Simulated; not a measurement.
Values are calculated unless marked as measured or tabulated.
Ionisation ladder of promethium, from Pm to Pm12+. Each ion is in the ground configuration listed by NIST, and IE = E(next ion) - E(this ion). Code: a radial shooting solver on a logarithmic mesh with Libxc functionals. Model: scalar-relativistic Kohn-Sham, PBE, spin-polarised, spherical densities, finite nucleus; open shells are filled with parallel spins first (spin-orbit coupling, left out, can overturn this in heavy ions); Fermi nuclear charge, rms radius 4.962 fm.

| species | configuration | IE, Delta-SCF (eV) | -e(HOMO) (eV) | HOMO | IE, NIST (eV) | kind | error (eV) |
|---|---|---|---|---|---|---|---|
| Pm | [Xe] 4f5 6s2 | 5.513 | 3.158 | 4f up | 5.582 | exp. | -0.068 |
| Pm+ | [Xe] 4f5 6s1 | 11.215 | 8.683 | 6s up | 10.94 | semi-emp. | +0.277 |
| Pm2+ | [Xe] 4f5 | 24.360 | 16.297 | 4f up | 22.4 | semi-emp. | +1.920 |
| Pm3+ | [Xe] 4f4 | 42.234 | 32.832 | 4f up | 41.2 | semi-emp. | +1.064 |
| Pm4+ | [Xe] 4f3 | 69.785 | 51.925 | 4f up | - |  | - |
| Pm5+ | [Kr] 4d10 4f3 5s2 5p5 | 83.235 | 67.836 | 4f up | 85 | theory | -1.765 |
| Pm6+ | [Kr] 4d10 4f3 5s2 5p4 | 96.895 | 84.451 | 4f up | 101 | theory | -4.105 |
| Pm7+ | [Kr] 4d10 4f3 5s2 5p3 | 116.38 | 101.73 | 4f up | 116 | theory | +0.4 |
| Pm8+ | [Kr] 4d10 4f3 5s2 5p2 | 131.45 | 119.35 | 4f up | 138 | theory | -6.6 |
| Pm9+ | [Kr] 4d10 4f3 5s2 5p1 | 146.68 | 137.52 | 4f up | 155 | theory | -8.3 |
| Pm10+ | [Kr] 4d10 4f3 5s2 | 169.41 | 156.17 | 4f up | 174 | theory | -4.6 |
| Pm11+ | [Kr] 4d10 4f2 5s2 | 196.81 | 182.84 | 4f up | 202 | theory | -5.2 |
| Pm12+ | [Kr] 4d10 4f1 5s2 | 225.62 | 210.96 | 4f up | 229 | theory | -3.4 |

Reference values: NIST Atomic Spectra Database (exp. = measured, semi-emp. = semi-empirical, theory = theoretical value adopted there). Errors are taken from the NIST values before rounding. The ionisation energy per charge of the ion left behind rises most, in proportion, at Pm2+ ([Xe] 4f5), from 5.607 to 8.120 eV. Against the entries that are not theoretical the mean signed error is +3.1 % and the largest +8.6 %. Open shells are spherical and high-spin; term and fine-structure splittings are not resolved. Spin-orbit splitting is averaged out at the scalar-relativistic level. No tabulated value is given for the 4+ ions of Nd, Pm and Eu to Yb, where it belongs to another shell than the one emptied here.

Cost: 14 timed runs behind this took 0.27 to 5.5 s of wall time each (median 0.3 s), on one thread (processor not recorded).
